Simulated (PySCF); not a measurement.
C4H11BF3N.
Atom-mapped SMILES: `[BH3-:1][N+:2]([CH3:3])([CH3:4])[CH2:5][C:6]([F:7])([F:8])[F:9]` (hydrogens: H10, H11, H12 on B1; H13, H14, H15 on C3; H16, H17, H18 on C4; H19, H20 on C5)

A GFN2-xTB structure was refined with PBE0-D3(BJ)/def2-SVP geometry optimisation, gas phase in PySCF. Its GFN2-xTB values:

```
 coordinate  GFN2-xTB
      B1–N2   1.669 Å
     B1–H10   1.192 Å
     B1–H11   1.184 Å
     B1–H12   1.188 Å
      N2–C3   1.461 Å
      N2–C5   1.466 Å
     C3–H13   1.094 Å
      C5–C6   1.526 Å
     C5–H19   1.100 Å
      C6–F7   1.326 Å
      C6–F8   1.348 Å
   B1–N2–C5    110.1°
   N2–C5–C6    117.9°
   C3–N2–C5    112.5°
   C4–N2–C5    107.6°
   C5–C6–F7    116.9°
   C5–C6–F8    112.1°
   C5–C6–F9    108.3°
   F7–C6–F8    106.5°
B1–N2–C5–C6      -85°
N2–C5–C6–F7       49°
```

**Question.** How do these coordinates change at the PBE0-D3(BJ)/def2-SVP level?

**Answer.** 
```csv
coordinate,PBE0-D3(BJ)/def2-SVP (Å or °),change
B1–H12,1.225,+0.037
B1–H10,1.226,+0.034
B1–H11,1.216,+0.032
N2–C3,1.476,+0.015
B1–N2,1.656,-0.013
N2–C5,1.478,+0.012
C5–C6,1.519,-0.007
C3–H13,1.101,+0.007
C6–F8,1.342,-0.006
C6–F7,1.322,-0.004
C5–H19,1.102,+0.002
C5–C6–F7,115.1,-1.8
C5–C6–F9,107.1,-1.2
N2–C5–C6,119.1,+1.2
F7–C6–F8,107.7,+1.2
B1–N2–C5,111.1,+1.0
C3–N2–C5,113.4,+0.9
C4–N2–C5,106.8,-0.8
C5–C6–F8,111.5,-0.6
B1–N2–C5–C6,-82,+3
N2–C5–C6–F7,53,+4
```

The energy falls by 0.082 eV over 6 energy and gradient evaluations, the largest force component goes from 0.0158 to 3.8e-04 Eh/bohr, and the atoms move by 0.080 Å rms after alignment. The bond that changes most is B1–H12 (four-coordinate boron to B–H hydrogen), which lengthens by 0.037 Å. Bonds longer at the end by more than 0.005 Å: 12 of 19; shorter: 4. Rotational constants go from 2630, 1083, 1059 to 2607, 1076, 1057 MHz.

The run used 181 basis functions and 38 SCF cycles in all.

Not checked by PBE0-D3(BJ)/def2-SVP frequencies. The numbers are those of one conformer.

The values belong to the conformer `[BH3-:1][N+:2]([CH3:3])([CH3:4])[CH2:5][C:6]([F:7])([F:8])[F:9]`: B1–N2–C5–C6 -82°, N2–C5–C6–F7 53°.

Time and hardware: the PBE0-D3(BJ)/def2-SVP geometry optimisation behind this (20 atoms in its input) needed 4.2 min (wall time) on one thread (processor not recorded).
